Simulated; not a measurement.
The structure below was handed to an optimiser as a first guess. Sb2Br2, start arrangement: linear.

```xyz
4

Sb     0.0000     0.0000    -1.3900
Sb     0.0000     0.0000     1.3900
Br     0.0000     0.0000    -3.9800
Br     0.0000     0.0000     3.9800
```
Charge 0, spin multiplicity 1.

Problem. Describe the outcome of relaxing it with PBE0-D3(BJ)/def2-TZVP with def2 ECPs, restricted as run.

Solution. After 5 energy evaluations the energy has fallen by 5.58 kcal/mol and the network of the start is kept, and the end is a linear chain Br–Sb–Sb–Br. The end point (D∞h): saddle of order 2, 42i, 42i cm⁻¹. The lowest imaginary mode moves mainly Br4, Br3, Sb2, Sb1. The symmetry of the start probably held the run here.
Displaced along the imaginary mode, the structure relaxes by a further 32.6 kcal/mol and now the bonds are those of the previous point: a cis-bent chain Br–Sb–Sb–Br (now against before: Sb–Sb 2.65 against 2.58 Å; sorted bond angles differing by up to 77°). The end point (C2v): minimum.

Final geometry:
Bonds (Å): Sb1–Sb2 2.651, Sb1–Br3 2.491, Sb2–Br4 2.491; angles (°): Sb2–Sb1–Br3 103.0, Sb1–Sb2–Br4 103.0.

Another start of this set ends 2.89 kcal/mol lower at this level (a trans-bent chain Br–Sb–Sb–Br; that end against this one: sorted bond angles differing by up to 9°; Br–Sb–Sb–Br torsions 180° against 0°; C2h). Spin–orbit coupling is left out, which matters for heavy atoms. Bonds are judged by distance (1.2 times the sum of covalent radii, 1.32 for bridging hydrogen, 1.5 where pieces are held stiffly; atoms across a flat four-ring of two O, N, S or halogen bridges, and doubly bridged s-block atoms, are not joined).
